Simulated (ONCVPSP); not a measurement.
**Configuration tests for lawrencium (ONCV)**

* Element: lawrencium
* Generator: ONCVPSP 4.0.1
* Type: optimised norm-conserving Vanderbilt (ONCV)
* Functional: revPBE
* Relativity: scalar-relativistic
* Frozen core: [Xe] 4f14
* Valence charge: 35
* Reference configuration: 5d10 5f14 6s2 6p6 7s2 7p1
* Partial waves: 6s+7s: rc 1.65 bohr, ncon 4, nbas 8, qcut 6.7 1/bohr, 2 projectors; 6p+7p: rc 2.60 bohr, ncon 4, nbas 9, qcut 4.4 1/bohr, 2 projectors; 5d: rc 1.10 bohr, ncon 4, nbas 9, qcut 17.3 1/bohr, 1 projector; 5f: rc 0.90 bohr, ncon 5, nbas 8, qcut 11.5 1/bohr, local
* Local potential: the f channel
* Core correction: Teter function, fcfact 4.25, rcfact 1.65

Energies are relative to the spin-unpolarised reference configuration 5d10 5f14 6s2 6p6 7s2 7p1; without spin polarisation the order of configurations can differ from experiment. Not all tests gave a result: 1 of 4 tests not solved or not reliable.

| valence configuration | charge | ΔE all-electron (eV) | error AE − PS (meV) |
| --- | --- | --- | --- |
| 5d10 5f14 6s2 6p6 7s2 7p0 | +1 | 3.820 | -2.5 |
| 5d10 5f14 6s2 6p6 7s1 7p0 | +2 | 18.495 | -11 |
| 5d10 5f14 6s2 6p6 6d1 7s1 7p0 | +1 | 7.332 | +42 |

Levels in the configuration 5d10 5f14 6s2 6p6 7s1 7p0:

```csv
level,all-electron (eV),pseudo (eV)
5d,-174.462,-174.467
5f,-28.169,-28.168
6s,-87.555,-87.558
6p,-46.111,-46.110
7s,-18.098,-18.098
```

Note: ghosts flagged at negative energy: s at -1274.3 eV, p at -259.7 eV; GHOST(+) flagged for s at 143.9 eV. A true bound ghost makes a file unfit for plane-wave use.

The ONCVPSP run behind this took 4.9 s of wall time on one thread (processor not recorded).
